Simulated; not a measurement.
A run on `C[CH](C)[Al]([NH2])[NH2]` with other settings.

```yaml
crystal:
  periodic: [false, false, false]
  atoms:
    - {symbol: C, position_ang: [0.731739, -0.762629, -1.621592]}
    - {symbol: C, position_ang: [-0.322735, -0.657705, -0.518962]}
    - {symbol: C, position_ang: [-0.271392, -1.874796, 0.403839]}
    - {symbol: Al, position_ang: [-0.215240, 1.041842, 0.468270]}
    - {symbol: N, position_ang: [-0.453163, 1.077038, 2.225756]}
    - {symbol: N, position_ang: [0.124132, 2.563217, -0.378676]}
    - {symbol: H, position_ang: [1.746591, -0.768491, -1.210285]}
    - {symbol: H, position_ang: [0.616997, -1.689121, -2.198236]}
    - {symbol: H, position_ang: [0.677048, 0.068608, -2.330410]}
    - {symbol: H, position_ang: [-1.308168, -0.656220, -1.008270]}
    - {symbol: H, position_ang: [-1.065993, -1.857397, 1.155527]}
    - {symbol: H, position_ang: [-0.378679, -2.810186, -0.159583]}
    - {symbol: H, position_ang: [0.681424, -1.934417, 0.940168]}
    - {symbol: H, position_ang: [-0.428066, 1.893026, 2.814324]}
    - {symbol: H, position_ang: [-0.628107, 0.257838, 2.783780]}
    - {symbol: H, position_ang: [0.186650, 3.474686, 0.043611]}
    - {symbol: H, position_ang: [0.287861, 2.634310, -1.369161]}
basis:
  gaussian: {orbitals: "6-31G*"}
magnetization: {spin_polarized: true, initial_magnetization: 2}
hamiltonian: {xc: {name: RPBE}, dispersion: d4, pseudopotentials: {relativity: none}}
output: {forces: true}
```

```sh
$ dft run in.yaml --threads 4 --pin off --events-out ev --progress --plain --max-ram 11315MiB
```

It prints (some lines left out):

```
Functional definition: RPBE
1557 factors; their error is unknown
mean field evaluation 1: about -12838.8114 eV, gradient 7.4e1 eV
mean field evaluation 2: about -12743.7173 eV, gradient 1.3e2 eV
mean field evaluation 4: about -12858.7690 eV, gradient 2.8e1 eV
mean field evaluation 8: about -12859.6874 eV, gradient 1.9e1 eV
mean field evaluation 16: about -12863.2454 eV, gradient 2.1e0 eV
mean field evaluation 32: about -12863.2033 eV, gradient 2.8e-6 eV
mean field -12863.20333766 eV, -472.7140036666 hartree, gradient 2.8e-6 eV, S^2 2.002940; 10 other end points of the search recorded, 0 dependent functions left out
reference -12863.20338706 eV, -472.7140054820 hartree; 29, 27 occupied and 87, 89 virtual orbitals, 1557 factors
Total energy: -12864.40238273 eV, -472.7580677601 hartree
Atom 0 at     0.731739    -0.762629    -1.621592 Å, force     0.072347     0.121062     0.118205 eV/Å
Atom 1 at    -0.322735    -0.657705    -0.518962 Å, force     0.029614    -0.709616    -0.426752 eV/Å
Atom 2 at    -0.271392    -1.874796     0.403839 Å, force     0.071158     0.083130     0.090156 eV/Å
Atom 3 at    -0.215240     1.041842     0.468270 Å, force    -0.085883    -0.999645    -0.566341 eV/Å
Atom 4 at    -0.453163     1.077038     2.225756 Å, force    -0.358231    -0.033494     0.906759 eV/Å
Atom 5 at     0.124132     2.563217    -0.378676 Å, force     0.402617     0.739173    -0.483441 eV/Å
Atom 6 at     1.746591    -0.768491    -1.210285 Å, force     0.356571     0.002840     0.156035 eV/Å
Atom 7 at     0.616997    -1.689121    -2.198236 Å, force    -0.067890    -0.334433    -0.196555 eV/Å
Atom 8 at     0.677048     0.068608    -2.330410 Å, force    -0.031353     0.362686    -0.305493 eV/Å
Atom 9 at    -1.308168    -0.656220    -1.008270 Å, force    -0.416781     0.148546    -0.107685 eV/Å
Atom 10 at    -1.065993    -1.857397     1.155527 Å, force    -0.343606     0.012193     0.322423 eV/Å
Atom 11 at    -0.378679    -2.810186    -0.159583 Å, force    -0.059794    -0.316819    -0.210142 eV/Å
Atom 12 at     0.681424    -1.934417     0.940168 Å, force     0.343083    -0.016142     0.182050 eV/Å
Atom 13 at    -0.428066     1.893026     2.814324 Å, force     0.244624     1.029381     0.549864 eV/Å
Atom 14 at    -0.628107     0.257838     2.783780 Å, force    -0.248583    -1.224518     0.854639 eV/Å
Atom 15 at     0.186650     3.474686     0.043611 Å, force    -0.154223     1.018919     0.640794 eV/Å
Atom 16 at     0.287861     2.634310    -1.369161 Å, force     0.246331     0.116738    -1.524515 eV/Å
Dipole moment:     0.014069     0.087579     0.045677 e Å
```

It took 20 s on 4 threads of an Arm Neoverse V1 on a shared host, with 0.36 GiB of host memory at the peak.
